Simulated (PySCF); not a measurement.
Cards and structures have been mixed up. Pair them.

Structures:
1. `C/C(=C\Cl)[SiH2]C#N`
2. `CN(C)[C](=O)[GeH2][O][SiH3]`
3. `C[S@](=O)C1=CC=CC=C1CF`
4. `[SiH2](OC(C)C)[SiH]([SiH3])[SiH3]`

Card P (geometry PBE0-D3(BJ)/def2-SVP):
- Rotational constants A, B, C: 1.249, 0.530, 0.451 GHz
- Static isotropic polarisability (CAM-B3LYP/def2-SVPD): 160.5 au
- Lowest triplet excitation (Tamm–Dancoff) (TDA CAM-B3LYP/def2-SVPD): 5.65 eV
- 13C chemical shifts (computed TMS as zero) by class (GIAO HF/pcSseg-1): 62.9 (1 C), 24.9 (2 C) ppm
- HOMO energy (CAM-B3LYP/def2-SVPD): -8.92 eV
- Isotropic shieldings of nuclei other than C and H, by class (GIAO HF/pcSseg-1): 311 (1 O), 417 (1 Si), 483 (2 Si), 512 (1 Si) ppm
- Dipole moment (CAM-B3LYP/def2-SVPD): 1.39 D

Card Q (geometry PBE0-D3(BJ)/def2-SVP):
- Rotational constants A, B, C: 1.940, 0.720, 0.552 GHz
- Static isotropic polarisability (CAM-B3LYP/def2-SVPD): 109.3 au
- Isotropic shieldings of nuclei other than C and H, by class (GIAO PBE/pcSseg-1): 115 (1 N), -113 (1 O), 294 (1 O), 370 (1 Si), 1381 (1 Ge) ppm
- Vertical ionisation energy (ΔSCF CAM-B3LYP/def2-SVPD): 9.13 eV
- Point group: C1
- HOMO energy (CAM-B3LYP/def2-SVPD): -8.57 eV

Card R (geometry PBE0-D3(BJ)/def2-SVP):
- Rotational constants A, B, C: 1.207, 0.886, 0.572 GHz
- Static isotropic polarisability (CAM-B3LYP/def2-SVPD): 117.1 au
- Lowest singlet excitation (TDDFT CAM-B3LYP/def2-SVPD): 5.11 eV (242 nm, f = 0.057)
- HOMO energy (CAM-B3LYP/def2-SVPD): -8.21 eV
- 13C chemical shifts (computed TMS as zero) by class (GIAO HF/pcSseg-2): 154.0 (1 C), 146.7 (1 C), 142.6 (1 C), 136.5 (1 C), 135.5 (1 C), 134.8 (1 C), 76.5 (1 C), 41.1 (1 C) ppm
- Dipole moment (CAM-B3LYP/def2-SVPD): 4.50 D

Card S (geometry PBE0-D3(BJ)/def2-SVP):
* Rotational constants A, B, C: 3.979, 0.759, 0.727 GHz
* Static isotropic polarisability (B3LYP/def2-SVPD): 94.7 au
* Lowest singlet excitation (TDDFT B3LYP/def2-SVPD): 5.79 eV (214 nm, f = 0.058)
* Core binding energies (ΔSCF SCAN, pcX-2 on the ionised atom, pcseg-1 elsewhere, spin-free X2C, 2p3/2 from a spin–orbit splitting computed afterwards within the 2p shell): Si2p3/2 107.8, Cl2p3/2 206.5, C1s 290.8, C1s 291.3, C1s 291.8, C1s 292.2, N1s 405.2, Si1s 1847.7, Cl1s 2829.1 eV
* Lowest triplet excitation (Tamm–Dancoff) (TDA B3LYP/def2-SVPD): 3.99 eV

Each SMILES stands for a single optimised conformer of the isolated species, non-relativistic unless stated. Electronic properties by PySCF. NMR classes are plain means over equivalent atoms (diastereotopic ones count apart unless rotation or inversion swaps them), as if these changed places fast.

Question: Which card belongs to which structure?

Answer: P = 4, Q = 2, R = 3, S = 1. What ties each card to its structure:
- 1 (card S), C4H6ClNSi, monoisotopic mass 131.0 u, 7 heavy atoms: core lines of C, Cl, N and Si; an asymmetric top with C = 0.727 GHz, the highest such constant on the cards; polarisability 94.7 au for 68 electrons.
- 2 (card Q), C3H11GeNO2Si, monoisotopic mass 195.0 u, 8 heavy atoms: an asymmetric top with C = 0.552 GHz; polarisability 109.3 au for 98 electrons.
- 3 (card R), C8H9FOS, monoisotopic mass 172.0 u, 11 heavy atoms: 8 C in 8 classes; the least shielded carbon (154.0 ppm) is a substituted aromatic carbon; an asymmetric top with C = 0.572 GHz; polarisability 117.1 au for 90 electrons; dipole 4.50 D.
- 4 (card P), C3H16OSi4, monoisotopic mass 180.0 u, 8 heavy atoms: 3 C in 2 classes; the least shielded carbon (62.9 ppm) is an sp3 carbon bound to oxygen; an asymmetric top with C = 0.451 GHz, the lowest such constant on the cards; polarisability 160.5 au for 98 electrons; dipole 1.39 D.

Cost: 12 timed runs behind this (inputs of 13 to 24 atoms) took 41 s to 14 min of wall time each (median 98 s), on 1 to 2 threads of Intel Xeon Platinum 8375C or Intel Xeon Platinum 8488C (where recorded). Of these: HF/pcSseg-1 NMR shielding (24 atoms), 41 s on one thread; PBE/pcSseg-1 NMR shielding (19 atoms), 72 s on one thread; TDDFT B3LYP/def2-SVPD (13 atoms), 93 s on one thread; HF/pcSseg-2 NMR shielding (20 atoms), 1.7 min on 2 threads; PBE0-D3(BJ)/def2-SVP geometry optimisation (4 runs, 13 to 24 atoms), 57 s to 7.9 min each on 1 to 2 threads; TDDFT CAM-B3LYP/def2-SVPD (3 runs, 19 to 24 atoms), 88 s to 14 min each on 1 to 2 threads. Each time covers all that its run computed. Some hosts were shared with other jobs.
